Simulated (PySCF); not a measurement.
Compound: mer-W(CS)3(CO)3, C₆O₃S₃W (singlet state).
Structure used (PBE0-D3(BJ)/def2-SVP), in Å, numbered top down from 1:
```xyz
13
C6O3S3W angstrom
W     -0.0351   -0.0043    0.0006
C     -0.0577   -0.0129    2.0533
S     -0.0585   -0.0194    3.6002
C     -0.0135    0.0080   -2.0522
S      0.0242    0.0206   -3.5986
C      1.9911   -0.0021    0.0225
S      3.5383   -0.0002    0.0447
C     -2.1486   -0.0096   -0.0199
O     -3.2881   -0.0144   -0.0330
C     -0.0082    2.0767    0.0097
O      0.0286    3.2164    0.0148
C      0.0052   -2.0858   -0.0084
O      0.0527   -3.2252   -0.0113
```

Level of theory: TDDFT CAM-B3LYP/def2-SVPD, vertical, gas phase, core orbitals frozen in the response, def2 core potentials past Kr in PySCF. Spin–orbit coupling is left out.

Q: What does the calculation give for the low-lying excited states?

A: 

```json
{"state": "S1", "E (eV)": "2.38", "E (hartree)": "0.0874", "f": "0.0000", "symmetry": "–", "main configurations (H = HOMO, L = LUMO)": "H→L (84%), H-1→L+1 (14%)"}
{"state": "S2", "E (eV)": "2.51", "E (hartree)": "0.0922", "f": "0.0000", "symmetry": "–", "main configurations (H = HOMO, L = LUMO)": "H→L+1 (50%), H-1→L (49%)"}
{"state": "S3", "E (eV)": "2.56", "E (hartree)": "0.0941", "f": "0.0000", "symmetry": "–", "main configurations (H = HOMO, L = LUMO)": "H-1→L+1 (84%), H→L (14%)"}
{"state": "S4", "E (eV)": "2.87", "E (hartree)": "0.1055", "f": "0.0012", "symmetry": "–", "main configurations (H = HOMO, L = LUMO)": "H-2→L (71%), H→L+2 (23%)"}
{"state": "S5", "E (eV)": "3.01", "E (hartree)": "0.1108", "f": "0.0000", "symmetry": "–", "main configurations (H = HOMO, L = LUMO)": "H→L+3 (61%), H-2→L+2 (37%)"}
{"state": "S6", "E (eV)": "3.02", "E (hartree)": "0.1109", "f": "0.0019", "symmetry": "–", "main configurations (H = HOMO, L = LUMO)": "H-2→L+1 (97%)"}
{"state": "S7", "E (eV)": "3.11", "E (hartree)": "0.1143", "f": "0.0000", "symmetry": "–", "main configurations (H = HOMO, L = LUMO)": "H-2→L+2 (61%), H→L+3 (37%)"}
{"state": "S8", "E (eV)": "3.20", "E (hartree)": "0.1175", "f": "0.0072", "symmetry": "A1", "main configurations (H = HOMO, L = LUMO)": "H-2→L+3 (37%), H→L+2 (36%), H-2→L (25%)"}
{"state": "S9", "E (eV)": "3.35", "E (hartree)": "0.1231", "f": "0.0031", "symmetry": "B1 or B2", "main configurations (H = HOMO, L = LUMO)": "H-1→L+2 (95%)"}
{"state": "S10", "E (eV)": "3.41", "E (hartree)": "0.1252", "f": "0.029", "symmetry": "B1 or B2", "main configurations (H = HOMO, L = LUMO)": "H-1→L+3 (83%), H-1→L (10%)"}
```

Triplets (Tamm–Dancoff): T1 2.21 eV, H-1→L (55%), H→L+1 (42%); T2 2.29 eV, H→L (82%), H-1→L+1 (16%); T3 2.32 eV, H→L+1 (56%), H-1→L (42%); T4 2.48 eV, H-1→L+1 (82%), H→L (16%).

The lowest singlet lies at 2.38 eV (521 nm, visible) and is dark (f under 0.0005); its leading configuration is HOMO→LUMO (84%). The strongest level in the table is S10 at 3.41 eV (364 nm, f = 0.029). It is the last of those listed, so stronger ones may follow. S5/S6 lie within about 0.01 eV of each other. For S1 the Löwdin share of tungsten is 35% in HOMO and at most 19% in LUMO. Weighted by f, the mean energy of these states is 3.33 eV. Of the 10 states listed, 1 reaches f = 0.01 and 5 stay under 0.0005. Orbital energies (eV): HOMO-3 -10.81, HOMO-2 -7.76, HOMO-1 -7.60, HOMO -7.45, LUMO -1.93, LUMO+1 -1.86, LUMO+2 -1.34. 8 computed singlets (S1 to S8) lie in the visible range (380 to 750 nm), the largest f among them at 388 nm, f = 0.0072; light of that wavelength is violet, and its complementary colour is yellow-green; a Tamm–Dancoff triplet lies at 561 nm, without intensity as long as spin–orbit coupling is left out. All these states lie below the vertical ionisation energy of 7.79 eV (ΔSCF). Symmetry labels in C2v follow from the direction of the transition dipole and are given only for states with f of 0.002 or more; B1 and B2 swap with the choice of axes. The window holds the lowest 10 singlets.

Cost: the TDDFT CAM-B3LYP/def2-SVPD run behind this (13 atoms in its input) took 13 min of wall time on one thread of Arm Neoverse V1, with a peak memory of 2 GiB. The host was shared, so the time is rough.
